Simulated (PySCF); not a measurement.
Job file and geometry (Å, from GFN2-xTB) of an NMR shielding run on `C[Si@H]([AsH2])CN([SiH3])[SiH3]`, C$_{2}$H$_{14}$AsNSi$_{3}$, PySCF, GIAO PBE0/pcSseg-1 NMR shielding, non-relativistic, gas phase; density fitting, a coarse starting grid and PySCF grid level 2 are the driver's defaults:

```
$ OMP_NUM_THREADS=1 python probes_run.py task.json out

{"job": {"kind": "nmr", "xc": "PBE0", "basis": "pcSseg-1"}, "charge": 0, "multiplicity": 1}
C      2.687602    -0.405558    -1.151038
Si     1.183891     0.551700    -0.462104
As     1.323996     0.956128     1.831785
C     -0.388085    -0.451489    -0.923745
N     -1.531216    -0.222587    -0.047998
Si    -1.798068    -1.380875     1.212972
Si    -2.309201     1.319904    -0.185822
H      2.624760    -0.559499    -2.223715
H      2.777869    -1.381918    -0.680845
H      3.603870     0.141807    -0.948706
H      1.116034     1.838577    -1.195012
H      2.671595     1.607523     1.655554
H      2.029232    -0.347928     2.081995
H     -0.677958    -0.196743    -1.947422
H     -0.156411    -1.519256    -0.925579
H     -0.773309    -1.282439     2.274137
H     -1.715539    -2.709039     0.591787
H     -3.127060    -1.119946     1.752331
H     -1.470786     2.392495     0.381391
H     -2.503590     1.569684    -1.617987
H     -3.576546     1.216403     0.527549
```

**Question.** Write the output of this run.

**Answer.** 
```
coarse grid: 76656 points
cycle   1  E = -3242.6109952868  dE = -5.589e-01  |g| = 8.099e-01  |ddm| = 4.145e+00
cycle   2  E = -3242.5706823065  dE =  4.031e-02  |g| = 7.760e-01  |ddm| = 1.057e+00
cycle   3  E = -3242.6664006581  dE = -9.572e-02  |g| = 2.188e-01  |ddm| = 8.316e-01
cycle   4  E = -3242.6765888462  dE = -1.019e-02  |g| = 5.224e-02  |ddm| = 2.313e-01
cycle   5  E = -3242.6770472530  dE = -4.584e-04  |g| = 1.254e-02  |ddm| = 5.371e-02
cycle   6  E = -3242.6770894925  dE = -4.224e-05  |g| = 2.068e-03  |ddm| = 1.648e-02
cycle   7  E = -3242.6770907686  dE = -1.276e-06  |g| = 5.386e-04  |ddm| = 3.521e-03
final grid: 157472 points
cycle   8  E = -3242.6771769441  dE = -6.992e-08  |g| = 5.150e-04  |ddm| = 2.342e-03
cycle   9  E = -3242.6771769237  dE =  2.033e-08  |g| = 5.931e-04  |ddm| = 1.461e-03
cycle  10  E = -3242.6771770246  dE = -1.009e-07  |g| = 8.709e-05  |ddm| = 7.563e-04
cycle  11  E = -3242.6771770261  dE = -1.514e-09  |g| = 1.392e-05  |ddm| = 8.501e-05
cycle  12  E = -3242.6771770262  dE = -4.820e-11  |g| = 5.134e-06  |ddm| = 2.209e-05
converged SCF energy = -3242.6771770262

GIAO shielding tensors (ppm)
atom      isotropic    diamagn.    paramagn.     s11        s22        s33       span
  0 C      184.890     253.406     -68.517    179.240    181.282    194.147     14.908
  1 Si     360.853     881.439    -520.586    296.198    381.852    404.508    108.310
  2 As    1969.236    2879.409    -910.174   1837.183   1959.593   2110.931    273.748
  3 C      146.251     251.303    -105.052    120.048    133.855    184.849     64.801
  4 N      264.603     328.818     -64.214    244.936    260.202    288.673     43.737
  5 Si     391.410     881.032    -489.623    333.630    362.491    478.109    144.479
  6 Si     394.938     880.815    -485.877    342.350    367.768    474.696    132.345
  7 H       31.364      30.380       0.984     26.111     28.325     39.657     13.545
  8 H       31.502      31.872      -0.370     27.403     29.922     37.182      9.779
  9 H       31.308      29.377       1.930     26.259     29.192     38.471     12.212
 10 H       26.649      30.735      -4.086     23.534     25.000     31.413      7.879
 11 H       29.956      29.988      -0.032     22.828     24.062     42.977     20.149
 12 H       30.102      31.316      -1.214     23.350     24.938     42.018     18.668
 13 H       28.572      32.584      -4.012     23.382     28.389     33.946     10.564
 14 H       29.175      34.026      -4.851     23.966     29.444     34.115     10.150
 15 H       26.827      30.915      -4.088     21.164     28.988     30.329      9.165
 16 H       27.113      30.230      -3.117     23.667     24.802     32.870      9.204
 17 H       26.959      30.208      -3.249     23.166     25.153     32.559      9.393
 18 H       26.663      30.151      -3.488     21.847     27.298     30.845      8.998
 19 H       27.071      30.023      -2.952     23.823     24.590     32.800      8.978
 20 H       26.999      30.010      -3.011     23.237     25.270     32.492      9.255
```

Relativistic effects, spin–orbit coupling among them, are left out; they matter for As and for the light atoms bonded to it.

Size and cost of the density-fitted run: 234 basis functions, 110 s wall time on 1 thread of an Arm Neoverse N1, shared host; peak memory 1.1 GiB.
